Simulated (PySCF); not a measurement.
States of one metal complex from SC-NEVPT2 in the d shell, PySCF, above the ground state:

| 2S+1 | degeneracy | energy / cm⁻¹ | f (electric dipole) |
| --- | --- | --- | --- |
| 6 | 1 | 0 | – |
| 4 | 2 | 22948 | – |
| 4 | 1 | 23805 | – |
| 4 | 2 | 23953 | – |
| 4 | 1 | 24549 | – |
| 4 | 2 | 25223 | – |
| 4 | 2 | 25837 | – |
| 4 | 1 | 27135 | – |
| 4 | 2 | 28580 | – |
| 4 | 1 | 28712 | – |
| 4 | 1 | 31193 | – |
| 2 | 2 | 36730 | – |

**Question.** Which of these complexes, all computed at model or optimised geometries, gave the data?
A. [Fe(NCS)6]3- (d5, octahedral)
B. Fe(SH)3 (d5, trigonal planar)
C. [Fe(OH)4]- (d5, tetrahedral)
D. MnI2 (d5, linear)

**Answer.** B. Fe(SH)3 (d5, trigonal planar) has 6A', then 4E' at 22948, 4A'' at 23805 cm⁻¹ (NEVPT2). The others: [Fe(OH)4]- (d5, tetrahedral) has 6A (from 6A1), then 4A (from 4T1) at 19734, 4E (from 4T1) at 23681 cm⁻¹ (NEVPT2); [Fe(NCS)6]3- (d5, octahedral) has 6A1g-like, then 4T1g-like at 18295, 4T1g-like at 18322 cm⁻¹ (NEVPT2); MnI2 (d5, linear) has 6Σg+, then 4Σg+ at 26639, 4Πg at 26661 cm⁻¹ (NEVPT2).

On Fe(SH)3: NEVPT2 on the d shell alone tends to put d–d bands too high for such charged or covalently bound ions.

Timing: 4 timed runs behind this (inputs of 3 to 19 atoms) needed 9.3 s to 2.7 min of wall time each, on one thread of various Arm Neoverse processors. The hosts were shared with other jobs, which can slow a run.
